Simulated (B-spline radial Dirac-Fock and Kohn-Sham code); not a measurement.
# Form factor and incoherent scattering function of W⁺

System: W⁺ in the configuration [Xe] 4f14 5d4 6s1, inside a Watson sphere of charge -1 and radius 2.7 Å (a model of the Madelung potential; inside it an electron's potential energy is raised by 5.3 eV).

Method: configuration-average Dirac-Fock orbitals. Computed with a radial B-spline solver. f₀ is the Fourier transform of the spherical electron density, S the Waller-Hartree incoherent function, and s = sin θ/λ. The electron scattering factor follows from the Mott-Bethe formula f_e = 0.023934 Å⁻¹·(Z − f₀)/s².

```csv
s (Å⁻¹),f₀,S,f_e (Å)
0,73.000,0.000,–
0.05,72.035,1.200,18.814
0.1,69.515,3.758,10.734
0.15,66.179,6.431,8.319
0.2,62.584,8.988,6.831
0.25,59.000,11.454,5.744
0.3,55.542,13.813,4.908
0.35,52.263,16.063,4.247
0.4,49.188,18.209,3.712
0.45,46.330,20.246,3.270
0.5,43.683,22.156,2.902
0.6,38.962,25.569,2.329
0.7,34.884,28.513,1.911
0.8,31.332,31.134,1.596
0.9,28.241,33.539,1.352
1,25.576,35.774,1.159
1.1,23.311,37.863,1.003
1.2,21.414,39.826,0.874
1.4,18.549,43.436,0.677
1.6,16.573,46.654,0.537
1.8,15.104,49.452,0.435
2,13.870,51.823,0.360
2.5,11.091,56.224,0.241
3,8.682,59.247,0.174
3.5,6.922,61.521,0.131
4,5.803,63.319,0.102
5,4.643,65.963,0.066
6,3.893,67.774,0.047
```

f₀ starts at the number of electrons, 73, and has fallen to half at s ≈ 0.66 Å⁻¹. The sum of ⟨r²⟩ over the electrons is 54.43 bohr². For an ion f_e diverges as s goes to zero, because of the net charge.
